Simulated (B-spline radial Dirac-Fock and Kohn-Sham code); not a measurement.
## Photoemission from Cf at 7670 eV, detector at θ = 30°, φ = 0°

System: neutral californium, configuration [Rn] 5f10 7s2. Level of theory: Dirac-Hartree-Slater photoionisation with a Latter tail; cross sections with all multipoles, angular parameters from the dipole term and its interference with E2; a radial B-spline solver. Thresholds are tabulated edges, those marked * orbital energies of the model. For linearly polarised light dσ/dΩ = σ/(4π) [1 + β P₂(cos θ) + (δ + γ cos²θ) sin θ cos φ], with θ from the polarisation vector and φ the angle between the beam and the projection of the electron momentum on the plane normal to the polarisation. The dipole factor is 1 + βP₂ and the non-dipole term is the rest of the bracket. Open shells are filled statistically over j.

| subshell | threshold (eV) | σ (kb) | β | γ | δ | dipole factor | non-dipole term | dσ/dΩ (kb/sr) |
| --- | --- | --- | --- | --- | --- | --- | --- | --- |
| 3s | 6761.0 | 7.95 | 1.63 | 1.69 | 0.001 | 2.020 | +0.634 | 1.68 |
| 3p1/2 | 6345.0 | 12.0 | 1.27 | 0.62 | 0.066 | 1.793 | +0.267 | 1.96 |
| 3p3/2 | 5116.0 | 29.4 | 1.42 | 0.00 | 0.018 | 1.888 | +0.009 | 4.44 |
| 3d3/2 | 4484.0 | 33.4 | 1.18 | 0.02 | 0.094 | 1.739 | +0.056 | 4.77 |
| 3d5/2 | 4247.0 | 43.3 | 1.23 | 0.21 | 0.085 | 1.768 | +0.122 | 6.51 |
| 4s | 1813.0 | 2.87 | 1.72 | 0.35 | -0.008 | 2.078 | +0.126 | 0.503 |
| 4p1/2 | 1620.0 | 3.82 | 1.68 | 0.02 | -0.015 | 2.050 | -0.001 | 0.622 |
| 4p3/2 | 1292.0 | 7.98 | 1.70 | -0.04 | 0.016 | 2.065 | -0.005 | 1.31 |
| 4d3/2 | 991.0 | 6.79 | 1.42 | 0.54 | 0.087 | 1.890 | +0.245 | 1.15 |
| 4d5/2 | 930.0 | 8.77 | 1.33 | 0.66 | 0.083 | 1.831 | +0.291 | 1.48 |
| 4f5/2 | 538.0 | 2.04 | 0.97 | 1.26 | 0.272 | 1.604 | +0.609 | 0.359 |
| 4f7/2 | 520.0 | 2.45 | 0.92 | 1.29 | 0.279 | 1.577 | +0.623 | 0.429 |
| 5s | 416.0 | 0.825 | 1.74 | 0.19 | -0.009 | 2.087 | +0.066 | 0.141 |
| 5p1/2 | 341.0 | 1.02 | 1.71 | 0.01 | -0.015 | 2.072 | -0.002 | 0.168 |
| 5p3/2 | 245.0 | 2.01 | 1.74 | 0.01 | 0.018 | 2.090 | +0.012 | 0.336 |
| 5d3/2 | 137.0 | 1.41 | 1.46 | 0.62 | 0.083 | 1.910 | +0.276 | 0.245 |
| 5d5/2 | 122.0 | 1.79 | 1.33 | 0.74 | 0.081 | 1.834 | +0.318 | 0.307 |
| 5f5/2 | 10.08* | 0.173 | 0.96 | 1.28 | 0.264 | 1.600 | +0.611 | 0.0305 |
| 5f7/2 | 8.26* | 0.202 | 0.91 | 1.30 | 0.272 | 1.571 | +0.624 | 0.0352 |
| 6s | 60.34* | 0.169 | 1.74 | 0.15 | -0.009 | 2.090 | +0.053 | 0.0289 |
| 6p1/2 | 38.23* | 0.175 | 1.72 | 0.02 | -0.015 | 2.076 | 0.000 | 0.0288 |
| 6p3/2 | 24.49* | 0.296 | 1.75 | 0.02 | 0.018 | 2.094 | +0.016 | 0.0496 |
| 7s | 5.49* | 0.0131 | 1.74 | 0.15 | -0.009 | 2.090 | +0.052 | 0.00224 |

Values without a named source are computed, but for edge energies of neutral atoms, which are taken from tables.
